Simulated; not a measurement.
`[Cl][Zn][Br]` + `CCO` → `CC[O][Zn][Cl]` + HBr at 700 K and 1 bar (ligand exchange at a Zn–Br bond).

Computed with an electronic-structure code on PBE0-D4/def2-TZVP structures; ΔE is electronic, products minus reactants. CBS: MP2 limit from def2 TZ/QZ plus the TZ coupled-cluster correction, frozen cores. For Br outer-core shells are correlated without core-valence functions, which leaves a few kJ/mol of doubt a bond. Scalar relativity is left out up to krypton. One conformer a species, not always the lowest.

```
        species  CCSD(T)/CBS energy (Eh)  H − E (kJ/mol)  S (J/(mol·K))
 `[Cl][Zn][Br]`              -4811.59312            44.3          345.5
          `CCO`               -154.88256           262.0          346.5
`CC[O][Zn][Cl]`              -2392.51110           259.9          473.2
            HBr              -2573.91920            36.5          223.7
```

H − E and S are ideal-gas, rigid-rotor, harmonic terms from PBE0-D4/def2-TZVP, for one conformer and one mirror image of each species. 1 Eh = 2625.50 kJ/mol, R = 8.31446 J/(mol·K).

Q: By hand: ΔE, ΔH, ΔS and ΔG.

A: ΔE = (-2392.51110) + (-2573.91920) − (-4811.59312) − (-154.88256) = 0.04538 Eh = 119.1 kJ/mol. Δ(H − E) = 259.9 + 36.5 − 44.3 − 262.0 = -9.9, so ΔH = 109.2 kJ/mol. ΔS = 473.2 + 223.7 − 345.5 − 346.5 = 4.9 J/(mol·K). ΔG = 109.2 − 700 × (4.9)/1000 = 105.8 kJ/mol.

Q: By hand: the equilibrium constant, and the temperature at which ΔG would vanish if ΔH and ΔS stayed fixed.

A: log₁₀ K = −ΔG/(RT ln 10) = -7.9. ΔG = 0 at ΔH/ΔS = 22286 K, far beyond where these terms or the molecules hold.

The number of gas molecules stays the same, so ΔS is small and ΔH decides. A doubt of 5 kJ/mol in ΔE shifts log₁₀ K by 0.4 here. Other conformers and mirror images would add mixing entropy, several J/(mol·K) or more a flexible species. Modes under 60 cm⁻¹, often nearly free rotors, make the harmonic entropy too high. These are equilibria of isolated gas molecules and say nothing of rates. Largest T1 diagnostic: 0.015 (customary marks: 0.02 for closed shells, 0.045 for open ones).

Wall times of runs on species here (2 to 10 atoms): PBE0-D4/def2-TZVP relaxation (4 runs), 2.5 to 59 s each; PBE0-D4/def2-TZVP vibrational analysis (4 runs), 3.5 s to 3.3 min each. They ran on 2 to 4 threads of various AMD EPYC and Arm Neoverse processors (where recorded). Some hosts were shared, so the times are rough. The program was a development build.
